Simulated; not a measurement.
Geometry (Å), basis def2-TZVPD:
```xyz
2

N      0.00000     0.00000    -1.05712
P      0.00000     0.00000     0.49332
```

Output of a run of the program:

```
Functional definition: r2SCAN
integrals: 0.01 GiB planned
454 factors; their error is unknown
mean field: 0.20 GiB planned
mean field evaluation 1: about -10776.6004 eV, gradient 8.8e0 eV
mean field evaluation 2: about -10772.6079 eV, gradient 2.9e1 eV
mean field evaluation 4: about -10776.9874 eV, gradient 8.0e-1 eV
mean field evaluation 8: about -10776.9842 eV, gradient 3.7e-2 eV
mean field evaluation 16: about -10776.9843 eV, gradient 1.4e-4 eV
mean field evaluation 32: about -10776.6885 eV, gradient 2.1e0 eV
mean field -10776.98426909 eV, -396.0468669869 hartree, gradient 2.8e-5 eV, S^2 0.759733; 3 other end points of the search recorded, 0 dependent functions left out
the calculation of the forces begins
reference -10776.98428007 eV, -396.0468673903 hartree; 12, 11 occupied and 68, 69 virtual orbitals, 454 factors
Total energy: -10776.98428007 eV, -396.0468673903 hartree
Atom 0 at    -0.000000    -0.000000    -1.057120 Å, force    -0.000000     0.000000     0.186276 eV/Å
Atom 1 at     0.000000     0.000000     0.493323 Å, force     0.000000    -0.000000    -0.186276 eV/Å
Dipole moment:     0.000000    -0.000000     0.294033 e Å
```

Question: Write an input that produces this run.

Answer: Several could match; the one computed here: 
Input:
```yaml
crystal:
  periodic: [false, false, false]
  atoms:
    - {symbol: N, position_ang: [-0.00000000, -0.00000000, -1.05712003]}
    - {symbol: P, position_ang: [0.00000000, 0.00000000, 0.49332268]}
basis:
  gaussian:
    orbitals: def2-TZVPD
hamiltonian:
  xc: {name: r2SCAN}
total_charge: -1
magnetization: {spin_polarized: true, initial_magnetization: 1}
output: {forces: true}
```
